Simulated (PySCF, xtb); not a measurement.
Al(F)(Me)2(NH3) (C2H9AlFN), SMILES N.[CH3][Al]([CH3])[F] (of its parts, which are bonded in the computed structure), neutral, multiplicity 1.

GFN2-xTB in xtb at its own geometry gives an orbital gap of 6.39 eV and a dipole moment of 5.37 D.

The structure is a stationary point at PBE0-D3(BJ)/def2-SVP. The structure was generated by enumeration; whether it is a known compound was not checked.

What does CAM-B3LYP/def2-TZVP (PySCF) give? (An estimate is asked for; the answer gives what the named calculation found.)

gap 8.98 eV (levels -8.43 and 0.55 eV), dipole 5.39 D.
